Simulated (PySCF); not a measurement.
Record of a relaxation.

NiCpCl(PH3), C5H8ClNiP (singlet state).
Bonds: Ni1–C2, Ni1–C3, Ni1–C4, Ni1–C5, Ni1–C6, Ni1–Cl12, Ni1–P13, C2–C3, C2–C6, C3–C4, C4–C5, C5–C6. Hydrogens: H7 on C2; H8 on C3; H9 on C4; H10 on C5; H11 on C6; H14, H15, H16 on P13.

Method: PBE0-D3(BJ)/def2-SVP geometry optimisation, gas phase in PySCF 2.14.0; density fitting, grid level 1; the optimiser is geomeTRIC in internal coordinates, started from a GFN2-xTB structure with every atom displaced at random (about 0.03 Å). 6 of its 17 geometries are shown. The frame can shift and turn from step to step; on so coarse a grid that alone can change the energy by a few meV, and forces under 0.02 eV/Å are noise.

Step 0: E = -68134.3973 eV, largest atomic force 7.142 eV/Å
```
atom  x, y, z in Å  |  force x, y, z in eV/Å
Ni1     0.296   -0.107   -0.516   -2.108   0.713   0.437
C2     -0.714   -0.491    1.275    1.682   1.901  -0.012
C3     -0.390    0.916    1.336    5.978  -1.537  -0.579
C4      1.143    1.010    1.210   -6.573  -2.791   0.149
C5      1.539   -0.367    1.024    1.323   1.458   1.060
C6      0.468   -1.236    1.214   -0.231  -1.987   0.464
H7     -1.663   -0.862    1.472   -2.064  -0.926   0.059
H8     -0.965    1.745    1.563   -1.668   1.686   0.209
H9      1.651    1.902    1.360    1.432   1.666  -0.162
H10     2.589   -0.612    1.063    0.383  -0.490  -0.487
H11     0.524   -2.332    1.326    0.049   0.452  -0.300
Cl12    1.553    0.152   -2.116    1.478   0.119  -1.456
P13    -1.255    0.059   -2.137    2.467  -0.703   2.758
H14    -1.186    1.137   -2.916    0.075   1.929  -1.153
H15    -2.575   -0.073   -2.008   -2.459  -0.130   0.305
H16    -1.048   -0.875   -3.081    0.235  -1.362  -1.291
```

Step 3: E = -68135.7132 eV, largest atomic force 0.430 eV/Å
```
atom  x, y, z in Å  |  force x, y, z in eV/Å
Ni1     0.298   -0.088   -0.494    0.114   0.282  -0.071
C2     -0.706   -0.460    1.257   -0.032  -0.060  -0.001
C3     -0.347    0.947    1.313   -0.073  -0.173  -0.027
C4      1.037    1.018    1.208    0.355  -0.034   0.053
C5      1.555   -0.336    1.109   -0.379  -0.061   0.194
C6      0.477   -1.247    1.265    0.155   0.210   0.011
H7     -1.724   -0.855    1.306    0.058   0.068   0.020
H8     -1.051    1.780    1.388    0.115  -0.095  -0.075
H9      1.652    1.919    1.160   -0.108  -0.058  -0.038
H10     2.602   -0.609    0.995    0.039   0.066  -0.034
H11     0.541   -2.332    1.274   -0.018  -0.016  -0.013
Cl12    1.731    0.124   -2.142   -0.148  -0.067   0.157
P13    -1.193   -0.007   -1.999   -0.172  -0.027  -0.295
H14    -1.213    1.180   -2.779   -0.004  -0.072   0.054
H15    -2.597   -0.112   -1.746    0.120   0.009   0.013
H16    -1.094   -0.955   -3.049   -0.024   0.029   0.050
```

Step 6: E = -68135.7319 eV, largest atomic force 0.156 eV/Å
```
atom  x, y, z in Å  |  force x, y, z in eV/Å
Ni1     0.300   -0.078   -0.486   -0.036   0.144  -0.049
C2     -0.714   -0.432    1.265    0.037  -0.003  -0.024
C3     -0.343    0.968    1.278    0.033  -0.019   0.027
C4      1.047    1.033    1.206   -0.092  -0.031  -0.032
C5      1.544   -0.323    1.155    0.076   0.004  -0.034
C6      0.466   -1.220    1.309   -0.049  -0.087   0.012
H7     -1.736   -0.807    1.313   -0.026  -0.017   0.011
H8     -1.039    1.804    1.291   -0.016   0.056   0.001
H9      1.656    1.929    1.121    0.021   0.040  -0.001
H10     2.593   -0.594    1.039   -0.012  -0.012   0.016
H11     0.522   -2.307    1.328   -0.002   0.005   0.019
Cl12    1.735    0.058   -2.110    0.031  -0.050  -0.002
P13    -1.183   -0.042   -2.024    0.063  -0.019   0.112
H14    -1.209    1.126   -2.822    0.011   0.019  -0.035
H15    -2.576   -0.136   -1.750   -0.047  -0.004  -0.008
H16    -1.096   -1.014   -3.047    0.007  -0.027  -0.013
```

Step 10: E = -68135.7354 eV, largest atomic force 0.053 eV/Å
```
atom  x, y, z in Å  |  force x, y, z in eV/Å
Ni1     0.300   -0.068   -0.480    0.001   0.043   0.031
C2     -0.737   -0.390    1.266   -0.005   0.011   0.013
C3     -0.348    1.005    1.257   -0.003   0.004  -0.008
C4      1.044    1.050    1.194   -0.002   0.004  -0.005
C5      1.524   -0.314    1.177   -0.009  -0.001  -0.021
C6      0.430   -1.194    1.339    0.008  -0.004  -0.018
H7     -1.764   -0.754    1.314    0.004   0.006  -0.007
H8     -1.029    1.856    1.243    0.000  -0.011   0.006
H9      1.664    1.939    1.095    0.005  -0.011   0.008
H10     2.569   -0.603    1.077    0.000  -0.005   0.007
H11     0.471   -2.280    1.382   -0.002  -0.001   0.006
Cl12    1.768   -0.020   -2.078    0.002  -0.016   0.016
P13    -1.157   -0.074   -2.033   -0.019  -0.009  -0.033
H14    -1.163    1.058   -2.885    0.015  -0.015  -0.007
H15    -2.559   -0.154   -1.790    0.009   0.003   0.003
H16    -1.049   -1.091   -3.013   -0.003   0.001   0.008
```

Step 13: E = -68135.7369 eV, largest atomic force 0.054 eV/Å
```
atom  x, y, z in Å  |  force x, y, z in eV/Å
Ni1     0.292   -0.046   -0.473   -0.012  -0.003  -0.044
C2     -0.748   -0.363    1.273   -0.006   0.010  -0.006
C3     -0.345    1.029    1.263   -0.004   0.005   0.004
C4      1.047    1.059    1.196    0.013  -0.023   0.011
C5      1.513   -0.310    1.177    0.011  -0.034   0.041
C6      0.411   -1.179    1.342    0.003   0.003   0.007
H7     -1.779   -0.715    1.320   -0.008   0.001  -0.001
H8     -1.019    1.884    1.256   -0.002   0.009   0.000
H9      1.682    1.938    1.103   -0.005   0.012  -0.005
H10     2.554   -0.615    1.079    0.004   0.017  -0.011
H11     0.441   -2.265    1.390   -0.003   0.002  -0.009
Cl12    1.771   -0.028   -2.062    0.001   0.005   0.014
P13    -1.148   -0.096   -2.046    0.028  -0.010  -0.010
H14    -1.130    0.995   -2.949    0.000   0.006   0.000
H15    -2.554   -0.167   -1.826   -0.009   0.011   0.002
H16    -1.023   -1.154   -2.977   -0.011  -0.011   0.006
```

Step 16: E = -68135.7378 eV, largest atomic force 0.029 eV/Å
```
atom  x, y, z in Å  |  force x, y, z in eV/Å
Ni1     0.289   -0.033   -0.472    0.020  -0.021   0.005
C2     -0.755   -0.345    1.271   -0.007   0.011  -0.014
C3     -0.342    1.043    1.266    0.000  -0.002   0.000
C4      1.051    1.061    1.201   -0.012   0.008   0.001
C5      1.508   -0.312    1.186   -0.015   0.005  -0.007
C6      0.399   -1.171    1.343   -0.001  -0.001   0.004
H7     -1.789   -0.688    1.312    0.005  -0.003   0.007
H8     -1.009    1.904    1.260    0.007   0.000  -0.001
H9      1.690    1.938    1.108    0.003  -0.007   0.002
H10     2.548   -0.619    1.085   -0.003  -0.006   0.004
H11     0.420   -2.258    1.384   -0.002  -0.001   0.000
Cl12    1.777   -0.013   -2.051    0.005   0.004  -0.008
P13    -1.140   -0.117   -2.053   -0.013   0.015   0.016
H14    -1.105    0.946   -2.989    0.004  -0.006  -0.004
H15    -2.548   -0.163   -1.837    0.006   0.002  -0.003
H16    -1.028   -1.208   -2.947    0.001   0.002  -0.002
```

Task: Summarise the path.

Result: The energy falls by 1.3405 eV from step 0 to step 16; nine tenths of that is first reached at step 2. It falls at every step. The largest force goes from 7.142 to 0.029 eV/Å. Among the bonds C3–C4 changes most, from 1.541 to 1.395 Å; the atoms move by 0.130 Å rms after alignment.

Task: Follow the three bonds and two angles with the largest change from start to end.

Result: 
```
step  E above end (eV)  largest force (eV/Å)  C3–C4 (Å)  Ni1–Cl12 (Å)  Ni1–P13 (Å)  Ni1–C4–H9 (°)  Ni1–C3–H8 (°)
   0            1.3405                 7.142      1.541         2.051        2.249          137.0          136.3
   1            0.2196                 1.176      1.402         2.123        2.207          133.4          133.9
   2            0.0953                 0.700      1.380         2.156        2.169          130.4          131.5
   3            0.0246                 0.430      1.389         2.194        2.119          125.5          127.5
   4            0.0135                 0.284      1.391         2.188        2.128          125.1          126.7
   5            0.0081                 0.230      1.391         2.179        2.135          124.5          125.9
   6            0.0059                 0.156      1.394         2.172        2.136          123.9          125.1
   7            0.0053                 0.109      1.395         2.165        2.134          123.1          124.3
   8            0.0043                 0.089      1.395         2.165        2.131          123.2          124.4
   9            0.0033                 0.072      1.394         2.169        2.129          123.3          124.6
  10            0.0024                 0.053      1.394         2.171        2.129          123.5          124.8
  11            0.0017                 0.037      1.394         2.172        2.131          123.7          124.9
  12            0.0012                 0.050      1.394         2.172        2.132          123.8          125.0
  13            0.0009                 0.054      1.394         2.171        2.133          123.8          125.0
  14            0.0007                 0.044      1.395         2.170        2.134          123.7          124.9
  15            0.0004                 0.033      1.395         2.169        2.134          123.7          124.9
  16            0.0000                 0.029      1.395         2.169        2.133          123.6          125.0
```

What follows is the cost of the whole optimisation. Time: 19 min wall, 14 min CPU; peak memory 0.80 GiB. Hardware: one thread of an Intel Xeon at 2.50 GHz, shared host.
